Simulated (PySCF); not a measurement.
## NMR parameters of trans-Sn(NCMe)2Cl4

trans-Sn(NCMe)2Cl4, C4H6Cl4N2Sn, point group C1.

Geometry (Å), atoms numbered from 1 in this order:
```xyz
17

Sn    0.0844    0.0145    0.0036
N     0.0790   -0.0099    2.3206
C     0.0222   -0.0146    3.4696
C    -0.0514   -0.0206    4.9129
H     0.4452    0.8751    5.3125
H     0.4455   -0.9190    5.3055
H    -1.1049   -0.0219    5.2273
N     0.0570    0.0269   -2.3134
C     0.0008    0.0162   -3.4624
C    -0.0695    0.0016   -4.9059
H    -0.7036   -0.8337   -5.2356
H     0.9395   -0.1207   -5.3245
H    -0.5000    0.9474   -5.2645
Cl    2.4697    0.0282   -0.0143
Cl   -2.3041    0.0016    0.0143
Cl    0.0682    2.4009    0.0329
Cl    0.0934   -2.3726   -0.0184
```

GIAO calculations in PySCF on the PBE0-D3(BJ)/def2-SVP structure: isolated species, scalar relativity only through the core potential, equivalent atoms averaged; basis pcSseg-1 (def2-TZVP on Sn).

Question: Give the isotropic shieldings (ppm) with KT2, PBE0.

Answer: 
```tsv
atoms	environment	KT2	PBE0
Cl14/Cl15/Cl16/Cl17	chlorine bonded to Sn	509	597
N2/N8	nitrogen bonded to C, Sn	24.2	10.9
C3/C9	carbon bonded to C, N	79.6	68.7
C4/C10	carbon bonded to C, 3 H	181.9	183.5
H5/H6/H7/H11/H12/H13	hydrogen on a carbon bonded to C	28.98	29.07
HOMO–LUMO gap (eV)	–	3.15	5.38
```

Question: And the chemical shifts, against references computed in the same way?

Answer: 
```csv
atoms,"nucleus, reference",KT2,PBE0
Cl14/Cl15/Cl16/Cl17,"$^{35}$Cl, HCl",433,347
N2/N8,"$^{15}$N, NH3",240.1,254.7
C3/C9,"$^{13}$C, TMS",103.6,115.7
C4/C10,"$^{13}$C, TMS",1.3,0.9
H5/H6/H7/H11/H12/H13,"$^{1}$H, TMS",2.20,2.19
```

Question: Which part of the shielding of Cl14/Cl15/Cl16/Cl17 depends on the functional?

Answer: Diamagnetic: KT2 1152, PBE0 1149 ppm; paramagnetic: KT2 -643, PBE0 -553 ppm. The diamagnetic part, set mainly by inner electrons, hardly moves; the paramagnetic part goes with low-lying magnetically allowed excitations and carries the spread.

Sn is described by an effective core potential, so it has no shielding of its own here; spin–orbit effects on the atoms bonded to it, which can be large, are absent, and the values of these neighbours are rough. Experimental scales use liquid or dissolved standards, which lie at an offset from isolated NH3 (liquid NH3: subtract about 20 ppm). Unscaled 15N shifts of sp2 nitrogen come out 20 to 40 ppm too high even then.

Wall time of the runs with 17 atoms in the input: KT2/pcSseg-1 Sn:def2-TZVP NMR shielding, 2.1 min; PBE0/pcSseg-1 Sn:def2-TZVP NMR shielding, 3.1 min. They ran on one thread of Intel Xeon at 2.7 GHz. The times give a sense of scale, and aren't a controlled comparison. The hosts were shared with other jobs, which can slow a run.
